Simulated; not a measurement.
Reactions of C$_{2}$H$_{9}$InN$_{2}$O, SMILES `C[N](C)[In]([NH2])[OH]`.

Isolated molecules relaxed with PBE0-D4/def2-TZVP; ΔE leaves out vibrations. CBS: MP2 limit from def2 TZ/QZ plus the TZ coupled-cluster correction, frozen cores. This one scheme is used for every species, atoms too. DFT in def2-TZVPP. B3LYP here is the variant with VWN-RPA as its local correlation; programs differ in this. No spin–orbit coupling; open shells (•) take unrestricted orbitals. Spin–orbit coupling would lower the free atoms: a little for C, O; strongly for In. Elements past krypton have def2 core potentials. Bonds to Br, In are less sure, by a few kJ/mol each and by 10 to 20 or more in all where they break to atoms, as the def2 sets lack core-valence functions. Scalar relativity is left out up to krypton. One conformer a species, not always the lowest.

| reaction | B3LYP-D4 (kJ/mol) | ωB97M-V (kJ/mol) | B2PLYP (kJ/mol) | ωB97X-V (kJ/mol) | CCSD(T)/CBS(def2) (kJ/mol) |
| --- | --- | --- | --- | --- | --- |
| `C[N](C)[In]([NH2])[OH]` + CH₄ → `[CH3][In]([NH2])[OH]` + dimethylamine | 16 | 11 | 13 | 13 | 19 |
| `C[N](C)[In]([NH2])[OH]` + H₂S → `[NH2][In]([OH])[SH]` + dimethylamine | -94 | -95 | -95 | -93 | -87 |
| `C[N](C)[In]([NH2])[OH]` → 2 C• + 9 H• + In• + 2 N• + O• | 5198 | 5218 | 5142 | 5226 | 5231 |
| `C[N](C)[In]([NH2])[OH]` → `[NH2][InH][OH]` + `C=NC` | 92 | 99 | 91 | 106 | 110 |
| `C[N](C)[In]([NH2])[OH]` + silanol → `C[N](C)[In]([OH])[O][SiH3]` + NH₃ | -45 | -43 | -43 | -45 | -45 |
| `C[N](C)[In]([NH2])[OH]` + HCl → `C[N](C)[In]([NH2])[Cl]` + H₂O | -101 | -102 | -98 | -100 | -100 |
| `C[N](C)[In]([NH2])[OH]` + `C=C(F)Cl` → `C[N](C)[In]([NH2])[Cl]` + `C=C(O)F` | -123 | -125 | -120 | -125 | -115 |
| `C[N](C)[In]([NH2])[OH]` + HBr → `[NH2][In]([OH])[Br]` + dimethylamine | -143 | -145 | -145 | -144 | -136 |
| `C[N](C)[In]([NH2])[OH]` + NH₃ → `C[N](C)[In]([NH2])[NH2]` + H₂O | 26 | 23 | 27 | 25 | 20 |
| `C[N](C)[In]([NH2])[OH]` + H₂ → `C[N](C)[InH][OH]` + NH₃ | -31 | -31 | -29 | -30 | -22 |

Largest T1 diagnostic: 0.016, for `[NH2][InH][OH]`.

Wall times of runs on species here (2 to 17 atoms): PBE0-D4/def2-TZVPP single point (21 runs), 0.05 to 8 s each on 2 to 4 threads, plus one NVIDIA H100 GPU for 5 of the runs; PBE0-D4/def2-TZVP vibrational analysis (19 runs), 0.15 s to 2.5 min each on 2 to 4 threads, plus one NVIDIA H100 GPU for 4 of the runs. They ran on various AMD EPYC and Arm Neoverse processors (where recorded). Some hosts and some GPUs were shared, so the times are rough. The program was a development build.
